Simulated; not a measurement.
Reactions of `C=C=C(O)[SiH2]S`.

Program: an electronic-structure code. Geometries: PBE0-D4/def2-TZVP. ΔE: electronic, gas phase. CCSD(T)/CBS is the MP2 limit (def2-TZVPP, def2-QZVPP) plus CCSD(T) − MP2 in def2-TZVPP, frozen cores. This one scheme is used for every species, atoms too. Functionals use def2-TZVPP. Open shells (•) are unrestricted, without spin–orbit coupling. Spin–orbit coupling would lower the free atoms: a little for C, O, S, Si. Each species was taken in one conformer, which may not be the lowest. Close contacts that the SMILES don't draw, and that count in the energies: S···B 2.17 Å in `CBC(F)S`.

| reaction | CCSD(T)/CBS(def2) (kJ/mol) |
| --- | --- |
| `C=C=C(O)[SiH2]S` + `[OH][AlH2]` → `[AlH2][O][SiH2]S` + `C=C=CO` | ? |
| `C=C=C(O)[SiH2]S` → 3 C• + 6 H• + O• + S• + Si• | 4587 |
| `C=C=C(O)[SiH2]S` → `C=C=CO` + `[SiH]S` | 171 |
| `C=C=C(O)[SiH2]S` + H–F → `C=C=C(O)F` + `[SiH3]S` | 93 |
| `C=C=C(O)[SiH2]S` + `CBC(O)F` → `C=C=C(O)[SiH2]O` + `CBC(F)S` | -65 |
| `C=C=C(O)[SiH2]S` → `C=C([SiH3])C(=O)S` | -24 |
| `C=C=C(O)[SiH2]S` + `CS[SiH3]` → `CS[SiH2][SiH2]S` + `C=C=CO` | ? |
| `C=C=C(O)[SiH2]S` + H₂O → `C=C=C(O)[SiH2]O` + H₂S | -31 |

Problem. Fill in the missing values. (Estimate.)

Solution. The calculation gave: `C=C=C(O)[SiH2]S` + `[OH][AlH2]` → `[AlH2][O][SiH2]S` + `C=C=CO`: -113.4 kJ/mol; `C=C=C(O)[SiH2]S` + `CS[SiH3]` → `CS[SiH2][SiH2]S` + `C=C=CO`: +0.5 kJ/mol.

Largest T1 diagnostic: 0.016, for `[SiH]S`.

Wall times of runs on species here (2 to 13 atoms): PBE0-D4/def2-TZVPP single point (16 runs), 0.15 to 10 s each; MP2/def2-QZVPP single point (11 runs), 5.5 to 88 s each; PBE0-D4/def2-TZVP relaxation (16 runs), 0.6 s to 2.5 min each; CCSD(T)/def2-TZVPP single point (16 runs), 0.25 s to 15 min each. They ran on 2 to 4 threads of various Arm Neoverse and Intel Xeon processors (where recorded). Some hosts were shared, so the times are rough. The program was a development build.
